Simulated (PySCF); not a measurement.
# A series of related molecules

Method: PySCF 2.14.0, GIAO B97-2/pcSseg-1 magnetisability, rotational g tensor and spin-rotation constants, non-relativistic, gas phase. Geometry: GFN2-xTB.

Each molecule in one low-energy conformer. The parent is Cc1nnc(C)n1C.

(1) How does the isotropic susceptibility change along this series?
- Cc1nnc(C)n1C (base)
- Cc1nnc(C#N)n1C (CH3 replaced by CN)
- CSc1nnc(C)n1C (CH3 replaced by SCH3)
- CC(=O)c1nnc(C)n1C (CH3 replaced by COCH3)
- Cc1nnc(C=O)n1C (CH3 replaced by CHO)
- Cc1nnc(Cl)n1C (CH3 replaced by Cl)

## Answers

(1) 
```csv
molecule,"χ, cgs (10⁻⁶ cm³/mol)",magnetisability anisotropy (10⁻³⁰ J/T²)
Cc1nnc(C)n1C,-73.3,643
Cc1nnc(C#N)n1C,-70.9,612
CSc1nnc(C)n1C,-91.2,612
CC(=O)c1nnc(C)n1C,-77.8,836
Cc1nnc(C=O)n1C,-65.0,870
Cc1nnc(Cl)n1C,-78.2,616
```
The isotropic susceptibility is lowest for CSc1nnc(C)n1C and highest for Cc1nnc(C=O)n1C.

Timing: 6 timed runs behind this (inputs of 14 to 19 atoms) took 32 to 63 s of wall time each (median 40 s), on one thread of Arm Neoverse V1. The hosts were shared, so the times are rough.
